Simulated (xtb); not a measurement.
xtb input (GFN2-xTB):

```bash
xtb mol.xyz --gfn 2 --sp --chrg 0 --uhf 1
```
mol.xyz:
```
5

Be    -0.87992344    -0.51025829    -0.68985964
C      0.30537839     0.17708570     0.23941654
H      0.85331289    -0.61161243     0.76365012
H     -0.15481764     0.85375314     0.96566621
H      0.98892816     0.73637827    -0.40637702
```

Output:

```
-----------------------------------------------------------
     |                   =====================                   |
     |                           x T B                           |
     |                   =====================                   |
     |                         S. Grimme                         |
     |          Mulliken Center for Theoretical Chemistry        |
     |                    University of Bonn                     |
      -----------------------------------------------------------

   xtb is free software: you can redistribute it and/or modify it under
   the terms of the GNU Lesser General Public License as published by
   the Free Software Foundation, either version 3 of the License, or
   (at your option) any later version.

   xtb is distributed in the hope that it will be useful,
   but WITHOUT ANY WARRANTY; without even the implied warranty of
   MERCHANTABILITY or FITNESS FOR A PARTICULAR PURPOSE.  See the
   GNU Lesser General Public License for more details.

   Cite this work as:
   * C. Bannwarth, E. Caldeweyher, S. Ehlert, A. Hansen, P. Pracht,
     J. Seibert, S. Spicher, S. Grimme, WIREs Comput. Mol. Sci., 2020, 11,
     e01493. DOI: 10.1002/wcms.1493

   for GFN2-xTB:
   * C. Bannwarth, S. Ehlert and S. Grimme., J. Chem. Theory Comput., 2019,
     15, 1652-1671. DOI: 10.1021/acs.jctc.8b01176
   for GFN1-xTB:
   * S. Grimme, C. Bannwarth, P. Shushkov, J. Chem. Theory Comput., 2017,
     13, 1989-2009. DOI: 10.1021/acs.jctc.7b00118
   for GFN0-xTB:
   * P. Pracht, E. Caldeweyher, S. Ehlert, S. Grimme, ChemRxiv, 2019, preprint.
     DOI: 10.26434/chemrxiv.8326202.v1
   for GFN-FF:
   * S. Spicher and S. Grimme, Angew. Chem. Int. Ed., 2020, 59, 15665-15673.
     DOI: 10.1002/anie.202004239

   for ALPB and GBSA implicit solvation:
   * S. Ehlert, M. Stahn, S. Spicher, S. Grimme, J. Chem. Theory Comput.,
     2021, 17, 4250-4261. DOI: 10.1021/acs.jctc.1c00471

   for ddCOSMO and CPCM-X implicit solvation:
   * M. Stahn, S. Ehlert, S. Grimme, J. Phys. Chem. A,
     2023, XX, XXXX-XXXX. DOI: 10.1021/acs.jpca.3c04382

   for DFT-D4:
   * E. Caldeweyher, C. Bannwarth and S. Grimme, J. Chem. Phys., 2017,
     147, 034112. DOI: 10.1063/1.4993215
   * E. Caldeweyher, S. Ehlert, A. Hansen, H. Neugebauer, S. Spicher,
     C. Bannwarth and S. Grimme, J. Chem. Phys., 2019, 150, 154122.
     DOI: 10.1063/1.5090222
   * E. Caldeweyher, J.-M. Mewes, S. Ehlert and S. Grimme, Phys. Chem. Chem. Phys.
     2020, 22, 8499-8512. DOI: 10.1039/D0CP00502A

   for sTDA-xTB:
   * S. Grimme and C. Bannwarth, J. Chem. Phys., 2016, 145, 054103.
     DOI: 10.1063/1.4959605

   in the mass-spec context:
   * V. Asgeirsson, C. Bauer and S. Grimme, Chem. Sci., 2017, 8, 4879.
[...]
         2        2.0000           -0.4308023             -11.7227
         3        2.0000           -0.4308023             -11.7227
         4        2.0000           -0.3530166              -9.6061
         5        1.0000           -0.2582831              -7.0282 (HOMO)
         6                         -0.1537455              -4.1836 (LUMO)
         7                         -0.1537455              -4.1836
         8                          0.1723844               4.6908
         9                          0.2525798               6.8730
        10                          0.2525798               6.8730
        11                          0.3772409              10.2652
      -------------------------------------------------------------
                  HL-Gap            0.1045376 Eh            2.8446 eV
             Fermi-level           -0.2558321 Eh           -6.9615 eV

 SCC (total)                   0 d,  0 h,  0 min,  0.003 sec
 SCC setup                      ...        0 min,  0.000 sec (  5.458%)
 Dispersion                     ...        0 min,  0.000 sec (  2.178%)
 classical contributions        ...        0 min,  0.000 sec (  0.939%)
 integral evaluation            ...        0 min,  0.000 sec (  7.552%)
 iterations                     ...        0 min,  0.002 sec ( 67.446%)
 molecular gradient             ...        0 min,  0.000 sec ( 12.907%)
 printout                       ...        0 min,  0.000 sec (  3.069%)

         :::::::::::::::::::::::::::::::::::::::::::::::::::::
         ::                     SUMMARY                     ::
         :::::::::::::::::::::::::::::::::::::::::::::::::::::
         :: total energy              -4.221662420182 Eh    ::
         :: gradient norm              0.031658837754 Eh/a0 ::
         :: HOMO-LUMO gap              2.844613508213 eV    ::
         ::.................................................::
         :: SCC energy                -4.285053583046 Eh    ::
         :: -> isotropic ES           -0.010934348151 Eh    ::
         :: -> anisotropic ES         -0.001777479522 Eh    ::
         :: -> anisotropic XC         -0.001099540103 Eh    ::
         :: -> dispersion             -0.001274447295 Eh    ::
         :: repulsion energy           0.063391162863 Eh    ::
         :: add. restraining           0.000000000000 Eh    ::
         :: total charge               0.000000000000 e     ::
         :::::::::::::::::::::::::::::::::::::::::::::::::::::

           -------------------------------------------------
          |                Property Printout                |
           -------------------------------------------------

    * Orbital Energies and Occupations

         #    Occupation            Energy/Eh            Energy/eV
      -------------------------------------------------------------
         1        2.0000           -0.5304011             -14.4329
         2        2.0000           -0.4308023             -11.7227
         3        2.0000           -0.4308023             -11.7227
         4        2.0000           -0.3530166              -9.6061
         5        1.0000           -0.2582831              -7.0282 (HOMO)
         6                         -0.1537455              -4.1836 (LUMO)
         7                         -0.1537455              -4.1836
         8                          0.1723844               4.6908
         9                          0.2525798               6.8730
        10                          0.2525798               6.8730
        11                          0.3772409              10.2652
      -------------------------------------------------------------
                  HL-Gap            0.1045376 Eh            2.8446 eV
Note: The following floating-point exceptions are signalling: IEEE_UNDERFLOW_FLAG IEEE_DENORMAL
normal termination of xtb
             Fermi-level           -0.2558321 Eh           -6.9615 eV

     #   Z          covCN         q      C6AA      α(0)
     1   4 Be       0.842     0.335    69.795    25.039
     2   6 C        3.614    -0.277    26.800     7.472
     3   1 H        0.924    -0.019     3.417     2.891
     4   1 H        0.924    -0.019     3.417     2.891
     5   1 H        0.924    -0.019     3.417     2.891

 Mol. C6AA /au·bohr⁶  :        324.669407
 Mol. C8AA /au·bohr⁸  :       9410.125139
 Mol. α(0) /au        :         41.182243

Wiberg/Mayer (AO) data.
largest (>0.10) Wiberg bond orders for each atom

 ---------------------------------------------------------------------------
     #   Z sym  total        # sym  WBO       # sym  WBO       # sym  WBO
 ---------------------------------------------------------------------------
     1   4 Be   0.990 --     2 C    0.910
     2   6 C    3.828 --     5 H    0.972     4 H    0.972     3 H    0.972
                             1 Be   0.910
     3   1 H    1.000 --     2 C    0.972
     4   1 H    1.000 --     2 C    0.972
     5   1 H    1.000 --     2 C    0.972
 ---------------------------------------------------------------------------

Topologies differ in total number of bonds
Writing topology from bond orders to xtbtopo.mol

molecular dipole:
                 x           y           z       tot (Debye)
 q only:       -0.780      -0.452      -0.611
   full:       -0.062      -0.036      -0.049       0.221
molecular quadrupole (traceless):
                xx          xy          yy          xz          yz          zz
 q only:        0.433       0.719      -0.389       0.972       0.564      -0.044
  q+dip:       -0.463      -0.768       0.416      -1.038      -0.602       0.047
   full:       -0.774      -1.284       0.695      -1.735      -1.006       0.079

           -------------------------------------------------
          | TOTAL ENERGY               -4.221662420182 Eh   |
          | GRADIENT NORM               0.031658837754 Eh/α |
          | HOMO-LUMO GAP               2.844613508213 eV   |
           -------------------------------------------------

------------------------------------------------------------------------
------------------------------------------------------------------------
 total:
 SCF:
```
